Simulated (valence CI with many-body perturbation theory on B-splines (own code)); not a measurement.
## Og87+: electric-dipole lines

Computed by configuration interaction combined with many-body perturbation theory (CI+MBPT): three valence electrons over a frozen Dirac-Fock core [Ar] 3d10, a basis of 11 s, 11 p, 10 d, 8 f, 5 g, 2 h functions for each j, with the one-electron correlation potential Σ1 (screened to all orders), the two-electron term Σ2, the three-electron term Σ3, Breit, model QED; selected single and double excitations, second order for the rest, scaled by the run's own slope (own B-spline code, finite nucleus).

The last digits are not significant, and no measured levels were compared; by estimate large intervals hold to a few tenths of a per cent, small ones and those within an open d or f shell to about a per cent. The list stops below the first excitations out of the core. The start configuration was taken from a lighter ion of the sequence.

Lines 51 to 100 of 512 in falling wavelength, among levels below 256.73 Ry, chosen from the strongest by gf and those to the six lowest levels. Wavelengths and rates use the calculated energies. Electric multipoles are in the length gauge, E1 and E2 with the static RPA response of the core. Weak lines are less certain than strong ones. Lines between different terms over intervals too small for the method are left out, as are lines whose strength nearly cancels. The highest levels of a list are the least certain.

Levels are named by their leading jj configuration (3d3/2^4 stands for four electrons in 3d with j = 3/2), which in mixed levels can hold well under half, so a name can repeat and another be missing. Letters in brackets count levels of one name in rising energy.

```csv
λ vac (nm),Upper,Lower,A (s⁻¹),log gf,Branch %
5.708,(4s 4p1/2 4f5/2) J=3/2,(4s^2 4f5/2) J=5/2,7.25e+10,-0.85,2.9
5.698,(4p1/2 4p3/2 4d3/2) J=5/2 [b],(4s 4p3/2 4d3/2) J=5/2 [b],2.70e+10,-1.10,0.0
5.664,(4p1/2 4p3/2 4d3/2) J=7/2,(4s 4p3/2 4d3/2) J=7/2,4.63e+10,-0.75,0.1
5.663,(4p1/2 4p3/2 4d3/2) J=3/2 [a],(4s 4p3/2 4d3/2) J=5/2 [a],2.21e+10,-1.37,0.0
5.660,(4s 4p1/2 4f7/2) J=5/2,(4s^2 4f7/2) J=7/2,7.30e+10,-0.68,6.4
5.658,(4s 4p1/2 4d3/2) J=1/2,(4s^2 4d3/2) J=3/2,7.24e+10,-1.16,0.1
5.657,(4p1/2^2 4p3/2) J=3/2,(4s 4p1/2 4p3/2) J=1/2,3.21e+10,-1.21,0.1
5.646,(4p1/2 4p3/2 4d3/2) J=3/2 [a],(4s 4p3/2 4d3/2) J=1/2 [a],1.36e+10,-1.58,0.0
5.627,(4p1/2 4p3/2 4d3/2) J=3/2 [a],(4s 4p3/2 4d3/2) J=3/2 [a],4.18e+10,-1.10,0.1
5.627,(4s 4p1/2 4d5/2) J=5/2 [b],(4s^2 4d5/2) J=5/2,5.85e+10,-0.78,1.9
5.626,(4p1/2 4p3/2 4d3/2) J=1/2 [a],(4s 4p3/2 4d3/2) J=1/2 [a],5.99e+10,-1.25,0.1
5.607,(4p1/2 4p3/2 4d3/2) J=1/2 [a],(4s 4p3/2 4d3/2) J=3/2 [a],1.68e+10,-1.80,0.0
5.594,(4p1/2 4p3/2 4d3/2) J=3/2 [b],(4s 4p3/2 4d3/2) J=3/2 [b],3.28e+10,-1.21,0.0
5.577,(4p1/2^2 4p3/2) J=3/2,(4s 4p1/2 4p3/2) J=3/2 [b],5.86e+10,-0.96,0.2
5.574,(4s 4p1/2^2) J=1/2,(4s^2 4p1/2) J=1/2,1.21e+11,-0.95,100.0
5.563,(4s 4p1/2 4d5/2) J=3/2,(4s^2 4d5/2) J=5/2,7.44e+10,-0.86,1.6
5.558,(4p1/2 4p3/2^2) J=1/2,(4s 4p3/2^2) J=3/2,4.57e+08,-3.37,0.0
5.556,(4p1/2 4p3/2 4d3/2) J=5/2 [b],(4s 4p3/2 4d3/2) J=3/2 [b],1.32e+09,-2.44,0.0
5.527,(4s 4p1/2 4d3/2) J=3/2 [b],(4s^2 4d3/2) J=3/2,5.27e+10,-1.02,0.1
5.519,(4p1/2^2 4d5/2) J=5/2,(4s 4p1/2 4d5/2) J=3/2,5.74e+10,-0.80,1.9
5.508,(4p1/2 4p3/2 4d3/2) J=1/2 [b],(4s 4p3/2 4d3/2) J=3/2 [b],3.23e+10,-1.53,0.0
5.486,(4p1/2^2 4f5/2) J=5/2,(4s 4p1/2 4f5/2) J=3/2,7.09e+10,-0.72,2.8
5.472,(4p1/2^2 4f5/2) J=5/2,(4s 4p1/2 4f5/2) J=5/2 [b],8.24e+10,-0.65,3.3
5.468,(4p1/2 4p3/2 4d3/2) J=7/2,(4s 4p3/2 4d3/2) J=5/2 [a],1.81e+10,-1.19,0.0
5.457,(4p1/2^2 4d5/2) J=5/2,(4s 4p1/2 4d5/2) J=5/2 [b],7.40e+10,-0.70,2.4
5.445,(4p1/2 4p3/2^2) J=1/2,(4s 4p3/2^2) J=1/2,1.17e+11,-0.98,0.2
5.419,(4p1/2^2 4f7/2) J=7/2,(4s 4p1/2 4f7/2) J=5/2,1.01e+11,-0.45,9.4
5.361,(4s 4p1/2 4p3/2) J=3/2 [b],(4s^2 4p3/2) J=3/2,7.78e+10,-0.87,0.2
5.349,(4p1/2^2 4f7/2) J=7/2,(4s 4p1/2 4f7/2) J=7/2 [b],9.84e+10,-0.47,9.1
5.289,(4s 4p1/2 4p3/2) J=1/2,(4s^2 4p3/2) J=3/2,8.30e+10,-1.16,0.1
5.252,(4p1/2^2 4f5/2) J=5/2,(4s 4p1/2 4f5/2) J=7/2,1.54e+11,-0.42,6.2
5.242,(4p1/2^2 4f7/2) J=7/2,(4s 4p1/2 4f7/2) J=9/2,1.46e+11,-0.32,13.5
5.234,(4p1/2^2 4d3/2) J=3/2,(4s 4p1/2 4d3/2) J=5/2,1.64e+11,-0.57,33.9
5.215,(4p1/2^2 4d5/2) J=5/2,(4s 4p1/2 4d5/2) J=7/2,1.49e+11,-0.44,4.9
5.155,(4p1/2 4p3/2^2) J=3/2,(4s 4p3/2^2) J=5/2,1.25e+11,-0.70,0.1
5.109,(4p1/2^2 4p3/2) J=3/2,(4s 4p1/2 4p3/2) J=5/2,1.72e+11,-0.57,0.6
5.095,(4p1/2 4p3/2^2) J=5/2,(4s 4p3/2^2) J=5/2,8.17e+10,-0.72,0.1
5.050,(4p1/2 4p3/2 4d3/2) J=5/2 [b],(4s 4p3/2 4d3/2) J=7/2,1.25e+11,-0.54,0.1
4.925,(4p1/2^2 4f5/2) J=5/2,(4s 4p1/2 4f5/2) J=5/2 [a],2.17e+10,-1.32,0.9
4.923,(4p1/2 4p3/2 4d3/2) J=3/2 [b],(4s 4p3/2 4d3/2) J=5/2 [a],8.08e+10,-0.93,0.1
4.916,(4p1/2^2 4f7/2) J=7/2,(4s 4p1/2 4f7/2) J=7/2 [a],1.03e+10,-1.53,1.0
4.910,(4p1/2 4p3/2 4d3/2) J=3/2 [b],(4s 4p3/2 4d3/2) J=1/2 [a],1.77e+10,-1.59,0.0
4.909,(4p1/2^2 4d5/2) J=5/2,(4s 4p1/2 4d5/2) J=5/2 [a],1.90e+10,-1.39,0.6
4.896,(4p1/2 4p3/2 4d3/2) J=3/2 [b],(4s 4p3/2 4d3/2) J=3/2 [a],4.52e+09,-2.19,0.0
4.893,(4p1/2 4p3/2 4d3/2) J=5/2 [b],(4s 4p3/2 4d3/2) J=5/2 [a],1.38e+07,-4.53,0.0
4.869,(4p1/2^2 4d3/2) J=3/2,(4s 4p1/2 4d3/2) J=3/2 [a],5.14e+10,-1.14,10.7
4.867,(4p1/2 4p3/2 4d3/2) J=5/2 [b],(4s 4p3/2 4d3/2) J=3/2 [a],4.79e+09,-1.99,0.0
4.844,(4p1/2 4p3/2 4d3/2) J=1/2 [b],(4s 4p3/2 4d3/2) J=1/2 [a],2.10e+10,-1.83,0.0
4.830,(4p1/2 4p3/2 4d3/2) J=1/2 [b],(4s 4p3/2 4d3/2) J=3/2 [a],6.81e+10,-1.32,0.1
4.765,(4p1/2^2 4p3/2) J=3/2,(4s 4p1/2 4p3/2) J=3/2 [a],4.30e+10,-1.23,0.2
```

(1) How does gf follow from A for the line at 5.349 nm?

## Answers

(1) gf = 1.4992 × (2J+1)_upper × A / σ², with σ = 1869346 cm⁻¹ and 2J+1 = 8: gf = 0.338.

Timing: the run behind this took 52 s (wall time) on one thread of Intel Xeon Platinum 8488C (Sapphire Rapids). The host was shared with other jobs.
